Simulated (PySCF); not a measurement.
**C2H2BCl2: g tensor and hyperfine couplings**

Compound: C2H2BCl2 (doublet state).
Cartesian coordinates in Å at the PBE0-D3(BJ)/def2-SVP level; atoms count from 1:
```
atom  x, y, z in Å
C1    -1.4553   -0.0077    0.1968
C2    -0.1663    0.0021    0.0175
B3     1.3113    0.0105   -0.1897
Cl4    2.2720   -1.4021    0.2228
Cl5    2.1047    1.4308   -0.8536
H6    -1.9133    0.3199    1.1416
H7    -2.1465   -0.3438   -0.5896
```

As a line formula: `C=[C]B(Cl)Cl` [radical].

The calculation used PySCF, UKS B3LYP, IGLO-III on B C Cl, pcH-1 on H, non-relativistic, mean-field spin-orbit, GIAO. Isolated species at its PBE0-D3(BJ)/def2-SVP geometry, gas phase. Stability of the SCF solution: not tested.

| Property | Result |
| --- | --- |
| g1, g2, g3 | 2.00189, 2.00806, 2.00820 |
| g_iso | 2.00605 |
| Form of g | close to axial: the two nearest values differ by 2 % of g3 − g1 |
| ⟨S²⟩ | 0.7563 (exact 0.7500) |
| HOMO–LUMO gap, α and β orbitals | 5.90, 4.23 eV |
| Basis functions | 213 |

Hyperfine couplings atom by atom, in MHz; T1 to T3 are the principal values of the dipolar part:

```csv
atom,isotope,a_iso,of which spin–orbit,T1,T2,T3,Mulliken spin population
C1,13C,-48.3,0.0,-13.2,4.4,8.8,-0.14
C2,13C,37.8,-0.3,-65.7,-50.7,116.4,0.76
B3,11B,-22.9,0.2,-12.6,-4.9,17.5,0.14
Cl4,35Cl,3.7,0.3,-11.0,-10.2,21.2,0.05
Cl5,35Cl,3.7,0.3,-11.0,-10.2,21.2,0.05
H6,1H,150.4,0.0,-4.1,-3.0,7.1,0.06
H7,1H,150.6,0.0,-4.1,-3.0,7.1,0.06
```

Largest spin populations (Mulliken): C2 (+0.76), B3 (+0.14), C1 (-0.14) and H7 (+0.06). The positive populations add up to 1.14 and the negative ones to -0.14, together 2S = 1.

Under fast tumbling the dipolar parts average out, and these isotropic splittings remain: 2 × 1H (H6/H7, I = 1/2, 3 lines) with 5.36 mT, 1 × 11B (B3, I = 3/2, 4 lines) with 0.82 mT and 2 × 35Cl (Cl4/Cl5, I = 3/2, 7 lines) with 0.13 mT.

Nuclei that the bonding pattern makes equivalent are averaged, as if the motion that swaps them (rotation, inversion, ring flip) were fast.

Main isotope only: 11B (natural samples also hold 20 % 10B, magnetic too, which adds its own pattern) and 35Cl (natural samples also hold 24 % 37Cl, magnetic too, which adds its own pattern).

The 13C coupling of C1 (-48.3 MHz) shows only in satellite lines or after enrichment, since that isotope makes up about 1.07 % of natural carbon.

Examples of negative spin density at the nucleus (bohr⁻³): C1 (-0.0430) and B3 (-0.0161).

Hardware: an Arm Neoverse V2 with one thread, no GPU (shared host). Cost: 33 s wall.
